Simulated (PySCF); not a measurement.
Compound: C7H9BrO.
Numbering: `[CH2:1]=[CH:2][C@@H:3]1[CH2:4][C@:5]1([CH3:6])[C:7](=[O:8])[Br:9]` (hydrogens: H10, H11 on C1; H12 on C2; H13 on C3; H14, H15 on C4; H16, H17, H18 on C6)

Torsions of this conformer, `[CH2:1]=[CH:2][C@@H:3]1[CH2:4][C@:5]1([CH3:6])[C:7](=[O:8])[Br:9]`: C1–C2–C3–C4 -149°, C4–C5–C7–O8 -14°.

The closed-shell ground state was solved at several levels (PySCF, density fitting, gas phase). The structure is a single PBE0-D3(BJ)/def2-SVP conformer in the gas phase; no vibrational or solvent corrections. The calculation is non-relativistic and has no spin–orbit coupling, an omission that weighs most on bromine.

| level | basis functions | total energy (Eh) | HOMO (eV) | LUMO (eV) | gap (eV) | dipole (D) |
| --- | --- | --- | --- | --- | --- | --- |
| PBE0/pcSseg-1 | 222 | -2920.4837 | -7.36 | -1.22 | 6.14 | 3.30 |
| wB97X-D/def2-SVPD | 276 | -2920.8984 | -9.19 | 0.47 | 9.66 | 3.33 |

(1) What might wB97X-D/pcSseg-1 (222 basis functions) give for the same quantities?

(2) Over all these levels, which gives the widest orbital gap and which the narrowest?

(3) How far do the dipole and the HOMO energy spread over the levels?

Results:

(1) Total energy -2921.1336 Eh, HOMO -9.17 eV, LUMO 0.57 eV, gap 9.74 eV, dipole 3.33 D.

(2) wB97X-D/pcSseg-1 (range-separated hybrid) has the widest, 9.74 eV, and PBE0/pcSseg-1 (global hybrid, 25 % exact exchange) the narrowest, 6.14 eV. The two share the basis. From the narrowest to the widest the HOMO moves by -1.81 eV and the LUMO by +1.79 eV.

(3) The dipole runs from 3.30 to 3.33 D (mean 3.32 D) and the HOMO from -9.19 to -7.36 eV.

Note: wB97X-D ran without an empirical dispersion term, which enters the total energy and its gradient alone.

Wall-clock times with 18 atoms in the input: PBE0/pcSseg-1 NMR shielding, 47 s; wB97X-D/pcSseg-1 NMR shielding, 61 s; TDDFT wB97X-D/def2-SVPD, 6.6 min. They ran on one thread of Arm Neoverse V2. This isn't a like-for-like benchmark. The hosts were shared, so the times are rough.
